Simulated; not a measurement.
**Redistribution: AsH(CH3)2 + C2H9AsSi → AsH(CH3)(SiH3) + C3H9As**

Species: AsH(CH3)2, singlet; C2H9AsSi `CC[AsH][SiH3]`, singlet; AsH(CH3)(SiH3), singlet; C3H9As `CC[AsH]C`, singlet. The partners trade CH3 for SiH3; both sit on As, so the bond types are kept.

Shapes, held fixed at every level: PBE0-D4/def2-TZVP. Flexible molecules stand in one conformer, not always the lowest. Programs: an electronic-structure code. The zero-point and thermal change to 298 K, harmonic and unscaled (PBE0-D4/def2-TZVP), is 0.0 kJ/mol.

(1) Estimate ΔH(298 K) of this reaction.

## Answers

(1) The highest level, CCSD(T)/def2-TZVPP, gives ΔH(298 K) = +1.5 kJ/mol; the levels span +1.0 to +1.7. That is about zero within the method's error. The column of differences is taken from that level and isn't an error. No measured value is set beside it here. Relativity is left out for As unless named. Correlated rows may include outer-core shells of As, which these sets cover unevenly. Core time is wall time times threads, on shared x86 and Arm servers, and rough.

```csv
level,kind,ΔH(298 K) (kJ/mol),less CCSD(T)/def2-TZVPP,core time (sum over the molecules)
HF/def2-SVP,Hartree–Fock,+1.0,-0.5,–
SPW92/def2-TZVPP,LDA,+1.4,-0.1,20 s
PBE0-D4/def2-TZVPP,global hybrid,+1.4,-0.1,41 s
B2PLYP/def2-TZVPP,double hybrid,+1.4,-0.1,72 s
MP2/def2-SVP,perturbation theory,+1.7,+0.2,–
CCSD(T)/def2-SVP,coupled cluster or CI,+1.4,-0.1,76 s
CCSD(T)/def2-TZVPP,coupled cluster or CI,+1.5,0.0,21 min
```

Cost: 24 timed runs behind this (inputs of 10 to 13 atoms) took 1 s to 4.2 min of wall time each (median 6.8 s), on 2 to 4 threads of Arm Neoverse V2 or Intel Xeon at 2.8 GHz (where recorded). For example: PBE0-D4/def2-TZVPP single point (4 runs), 1.9 to 4.1 s each; PBE0-D4/def2-TZVP vibrational analysis (4 runs), 80 s to 3.4 min each. This isn't a like-for-like benchmark. Some hosts were shared, so the times are rough. The program was a development build.
